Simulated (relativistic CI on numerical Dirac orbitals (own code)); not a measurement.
**Energy levels of Th⁶⁷⁺**

Computed by Dirac-Coulomb-Breit CI, KLI orbitals optimised for each configuration, model QED (radiative potential, 1s self-energy scaled to tabulated hydrogen-like ionisation energies), unscaled Slater integrals (own radial code, finite nucleus).

CI space (outside the closed core [Ne]): 3s2 3p6 3d5, 3s2 3p5 3d6, 3s2 3p4 3d7, 3s 3p6 3d6, 3p6 3d7, 3s 3p5 3d7, 3s2 3p6 3d4 4s, 3s2 3p6 3d4 4p, 3s2 3p4 3d6 4s, 3s2 3p5 3d5 4s, 3s2 3p6 3d4 4f, 3s2 3p6 3d3 4s2, 3s 3p6 3d5 4s. Levels of other configurations are missing.

The lowest level is 3s2 3p6 3d5 2D_5/2, with 28 % of that term; Hund's rules for 3s2 3p6 3d5 give 6S with J = 5/2, of which the calculation keeps J, while another term leads.

```
No.  Configuration  Term     J   E (eV)    %  Landé g  Lifetime (s)
  1    3s2 3p6 3d5    2D   5/2    0.000   28    1.221              
  2    3s2 3p6 3d5    6S   5/2  163.491   29    1.307      1.51e-08
  3    3s2 3p6 3d5    4G   7/2  177.492   30    1.155      3.56e-08
  4    3s2 3p6 3d5    2H  11/2  178.200   47    1.082              
  5    3s2 3p6 3d5    4D   3/2  180.732   36    1.104      1.66e-08
  6    3s2 3p6 3d5    2G   9/2  186.740   37    1.118      6.71e-05
  7    3s2 3p6 3d5    2D   5/2  192.494   41    1.114      1.82e-06
  8    3s2 3p6 3d5    2F   7/2  197.836   39    1.053      5.35e-07
  9    3s2 3p6 3d5    2S   1/2  199.732   36    1.708      1.06e-05
 10    3s2 3p6 3d5    2D   3/2  223.374   67    0.804      3.34e-07
 11    3s2 3p6 3d5    6S   5/2  339.309   39    1.327      8.18e-09
 12    3s2 3p6 3d5    4G  11/2  350.501   51    1.085      2.10e-08
 13    3s2 3p6 3d5    4D   7/2  351.043   52    1.201      1.41e-08
 14    3s2 3p6 3d5    4G   9/2  353.420   65    1.133      2.10e-08
 15    3s2 3p6 3d5    2I  13/2  356.227  100    1.058      1.12e-07
 16    3s2 3p6 3d5    4D   1/2  361.702   79    0.397      1.12e-08
 17    3s2 3p6 3d5    4P   3/2  362.570   54    1.147      8.97e-09
 18    3s2 3p6 3d5    2F   5/2  363.588   42    1.017      1.56e-08
 19    3s2 3p6 3d5    2H   9/2  369.826   54    1.087      1.46e-08
 20    3s2 3p6 3d5    2G   7/2  373.134   61    0.972      4.39e-08
 21    3s2 3p6 3d5    2D   3/2  376.210   81    0.856      3.43e-08
 22    3s2 3p6 3d5    4F   5/2  376.874   66    1.043      1.28e-08
 23    3s2 3p6 3d5    2G   7/2  384.831   49    1.018      2.76e-08
 24    3s2 3p6 3d5    4P   1/2  385.364   50    1.727      1.89e-08
 25    3s2 3p6 3d5    2G   9/2  396.707   81    1.098      4.97e-08
 26    3s2 3p6 3d5    2P   3/2  417.365   74    1.168      4.91e-08
 27    3s2 3p6 3d5    2D   5/2  423.404   83    1.165      3.32e-08
 28    3s2 3p6 3d5    4P   5/2  529.156   32    1.252      5.91e-09
 29    3s2 3p6 3d5    2F   7/2  541.335   28    1.166      8.47e-09
 30    3s2 3p6 3d5    2H  11/2  542.205   52    1.065      1.13e-08
 31    3s2 3p6 3d5    4D   3/2  545.508   33    1.015      6.83e-09
 32    3s2 3p6 3d5    2G   9/2  551.902   48    1.108      1.19e-08
 33    3s2 3p6 3d5    2D   5/2  558.205   54    1.102      1.12e-08
 34    3s2 3p6 3d5    2G   7/2  563.006   46    1.021      1.18e-08
 35    3s2 3p6 3d5    2S   1/2  570.973   40    1.433      1.17e-08
 36    3p5 3d6(3F)   4G°  11/2  576.407   44    1.249      2.61e-11
 37    3p5 3d6(1D)   2D°   5/2  587.164   32    1.234      2.23e-11
 38    3p5 3d6(3F)   4F°   9/2  589.374   39    1.232      2.49e-11
 39    3s2 3p6 3d5    2D   3/2  593.036   73    0.840      1.01e-08
 40    3p5 3d6(3P)   4D°   7/2  594.751   39    1.265      2.77e-12
 41    3p5 3d6(1D)   2P°   1/2  602.823   42    1.109      2.54e-11
 42    3p5 3d6(3F)   4D°   7/2  622.159   30    1.192      7.76e-13
 43    3p5 3d6(1S)   2P°   3/2  630.767   37    1.312      1.37e-11
 44    3p5 3d6(3F)   2D°   5/2  648.507   28    1.192      2.39e-13
 45    3p5 3d6(1S)   2P°   3/2  649.825   26    1.337      2.71e-13
 46    3s2 3p6 3d5    2D   5/2  729.582   34    1.156      5.39e-09
 47    3p5 3d6(5D)   6F°  11/2  747.977   46    1.230      1.93e-11
 48    3p5 3d6(5D)   6F°   9/2  749.562   40    1.325      1.30e-11
 49    3p5 3d6(3G)   4H°  13/2  753.443   68    1.167      1.11e-11
 50    3p5 3d6(3P)   4P°   5/2  760.196   24    1.265      5.93e-12
 51    3p5 3d6(3F)   2D°   3/2  760.698   29    1.043      6.58e-12
 52    3p5 3d6(3F)   4F°   7/2  761.002   34    1.319      1.99e-12
 53    3p5 3d6(3H)   4I°  15/2  763.349   66    1.136      4.59e-11
 54    3p5 3d6(5D)   6D°   9/2  763.963   22    1.195      1.85e-12
 55    3p5 3d6(3G)   2F°   7/2  766.524   36    1.129      3.74e-12
 56    3p5 3d6(3P)   4P°   1/2  771.885   33    1.681      9.90e-12
 57    3p5 3d6(3H)   2I°  13/2  773.934   46    1.114      1.97e-12
 58    3p5 3d6(3G)   4G°  11/2  775.289   40    1.135      1.64e-12
 59    3p5 3d6(1F)   2G°   9/2  775.776   31    1.118      4.52e-12
 60    3p5 3d6(3F)   4D°   3/2  776.869   25    1.238      2.52e-12
 61    3p5 3d6(3P)   4D°   7/2  780.755   31    1.162      9.06e-12
 62    3p5 3d6(3P)   4D°   5/2  787.009   21    1.164      7.82e-13
 63    3p5 3d6(3F)   4G°   9/2  792.609   36    1.136      3.68e-12
 64    3p5 3d6(5D)   4D°   5/2  793.703   39    1.222      8.90e-13
 65    3p5 3d6(1S)   2P°   3/2  794.661   30    1.130      1.57e-12
 66    3p5 3d6(1G)   2H°  11/2  801.889   58    1.113      2.46e-11
 67    3p5 3d6(1F)   2F°   7/2  802.405   39    1.098      1.15e-12
 68    3p5 3d6(1F)   2F°   5/2  804.357   27    1.169      6.18e-13
 69    3s2 3p5 3d6   4D°   7/2  805.357   23    1.109      6.54e-13
 70    3p5 3d6(3P)   2D°   3/2  807.297   40    1.178      8.92e-13
```

Energies count from the lowest computed level; ° marks odd parity; lifetimes are radiative, by E1, M1, E2, M2 decay to levels of this space only; some are left blank where a channel outside the calculation adds to the decay or the decay crosses a small, uncertain gap. Percentages are summed over parent terms; the parents shown are those of the largest component, closed shells are left out there.

The mean weight of the leading LS term, summed over parents, in these 70 levels is 45 %, and that of the leading jj configuration (from the same eigenvectors) 99 %, so jj coupling describes them better and the LS labels are nominal.

At this charge energies of transitions that change n are usually good to better than 1 %, and those within a shell (Δn = 0) to a few per cent.

LS names give the leading component of a level, which can be under half, so a name can repeat, a term be missing and a line seem to break the LS rules.

The run behind this took 1.5 s of wall time on one thread (processor not recorded).
